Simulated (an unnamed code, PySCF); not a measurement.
CH₆O₂Si₃, SMILES C1(O[SiH2][Si@H]1[SiH3])=O. Atoms are numbered in the order given.

```xyz
12

O      0.3388     2.5056     0.0585
C      0.5713     1.3379     0.0068
O      1.6525     0.7528     0.6414
Si     1.6322    -0.9356     0.2376
Si    -0.3135    -0.2198    -0.8370
Si    -2.3827    -0.6883     0.1637
H      1.5443    -1.7552     1.4737
H      2.8433    -1.3013    -0.5415
H     -0.3656    -0.1430    -2.3246
H     -3.3813     0.3540    -0.2073
H     -2.1884    -0.7002     1.6414
H     -2.8702    -2.0257    -0.2829
```
Charge 0, spin multiplicity 1.

Geometry: B3LYP-D3(BJ)/def2-SVP. The structure was generated by enumeration; whether it is a known compound was not checked.

Two levels are set side by side: PBE-D3(BJ)/def2-SVP (unnamed code) and B3LYP-D3(BJ)/def2-SVP (unnamed code). Each level has its own optimised geometry; the coordinates shown are those of the second. Frequencies come from the Hessian of PySCF at each geometry. Differences are taken from unrounded values.

```json
[
 {"quantity": "mean bond length (Å)", "B3LYP-D3(BJ)": "1.659"},
 {"quantity": "bond O1–C2 (Å)", "B3LYP-D3(BJ)": "1.192"},
 {"quantity": "bond C2–O3 (Å)", "B3LYP-D3(BJ)": "1.383"},
 {"quantity": "bond C2–Si5 (Å)", "B3LYP-D3(BJ)": "1.980"},
 {"quantity": "bond O3–Si4 (Å)", "B3LYP-D3(BJ)": "1.736"},
 {"quantity": "bond Si4–Si5 (Å)", "B3LYP-D3(BJ)": "2.335"},
 {"quantity": "bond Si5–Si6 (Å)", "B3LYP-D3(BJ)": "2.346"},
 {"quantity": "bond Si4–H7 (Å)", "B3LYP-D3(BJ)": "1.486"},
 {"quantity": "bond Si4–H8 (Å)", "B3LYP-D3(BJ)": "1.486"},
 {"quantity": "bond Si5–H9 (Å)", "B3LYP-D3(BJ)": "1.490"},
 {"quantity": "bond Si6–H10 (Å)", "B3LYP-D3(BJ)": "1.490"},
 {"quantity": "bond Si6–H11 (Å)", "B3LYP-D3(BJ)": "1.491"},
 {"quantity": "bond Si6–H12 (Å)", "B3LYP-D3(BJ)": "1.492"},
 {"quantity": "highest harmonic wavenumber (cm⁻¹)", "B3LYP-D3(BJ)": "2255"},
 {"quantity": "mean harmonic wavenumber (cm⁻¹)", "B3LYP-D3(BJ)": "944"},
 {"quantity": "zero-point energy (kcal/mol)", "B3LYP-D3(BJ)": "40.50"}
]
```

Problem. What does PBE-D3(BJ) give, and how far is it from B3LYP-D3(BJ)? (The exact figures need the calculation; the answer reports its results.)

Solution. 
```json
[
 {"quantity": "mean bond length (Å)", "PBE-D3(BJ)": "1.670", "PBE-D3(BJ) minus B3LYP-D3(BJ)": "0.011"},
 {"quantity": "bond O1–C2 (Å)", "PBE-D3(BJ)": "1.201", "PBE-D3(BJ) minus B3LYP-D3(BJ)": "0.009"},
 {"quantity": "bond C2–O3 (Å)", "PBE-D3(BJ)": "1.390", "PBE-D3(BJ) minus B3LYP-D3(BJ)": "0.006"},
 {"quantity": "bond C2–Si5 (Å)", "PBE-D3(BJ)": "1.992", "PBE-D3(BJ) minus B3LYP-D3(BJ)": "0.012"},
 {"quantity": "bond O3–Si4 (Å)", "PBE-D3(BJ)": "1.756", "PBE-D3(BJ) minus B3LYP-D3(BJ)": "0.020"},
 {"quantity": "bond Si4–Si5 (Å)", "PBE-D3(BJ)": "2.333", "PBE-D3(BJ) minus B3LYP-D3(BJ)": "-0.002"},
 {"quantity": "bond Si5–Si6 (Å)", "PBE-D3(BJ)": "2.347", "PBE-D3(BJ) minus B3LYP-D3(BJ)": "0.001"},
 {"quantity": "bond Si4–H7 (Å)", "PBE-D3(BJ)": "1.500", "PBE-D3(BJ) minus B3LYP-D3(BJ)": "0.014"},
 {"quantity": "bond Si4–H8 (Å)", "PBE-D3(BJ)": "1.500", "PBE-D3(BJ) minus B3LYP-D3(BJ)": "0.014"},
 {"quantity": "bond Si5–H9 (Å)", "PBE-D3(BJ)": "1.504", "PBE-D3(BJ) minus B3LYP-D3(BJ)": "0.014"},
 {"quantity": "bond Si6–H10 (Å)", "PBE-D3(BJ)": "1.504", "PBE-D3(BJ) minus B3LYP-D3(BJ)": "0.013"},
 {"quantity": "bond Si6–H11 (Å)", "PBE-D3(BJ)": "1.504", "PBE-D3(BJ) minus B3LYP-D3(BJ)": "0.013"},
 {"quantity": "bond Si6–H12 (Å)", "PBE-D3(BJ)": "1.505", "PBE-D3(BJ) minus B3LYP-D3(BJ)": "0.013"},
 {"quantity": "highest harmonic wavenumber (cm⁻¹)", "PBE-D3(BJ)": "2195", "PBE-D3(BJ) minus B3LYP-D3(BJ)": "-60"},
 {"quantity": "mean harmonic wavenumber (cm⁻¹)", "PBE-D3(BJ)": "911", "PBE-D3(BJ) minus B3LYP-D3(BJ)": "-34"},
 {"quantity": "zero-point energy (kcal/mol)", "PBE-D3(BJ)": "39.06", "PBE-D3(BJ) minus B3LYP-D3(BJ)": "-1.44"}
]
```

Exact exchange shortens and stiffens bonds; PBE has none. Differences between two approximate levels are no errors against the true value.
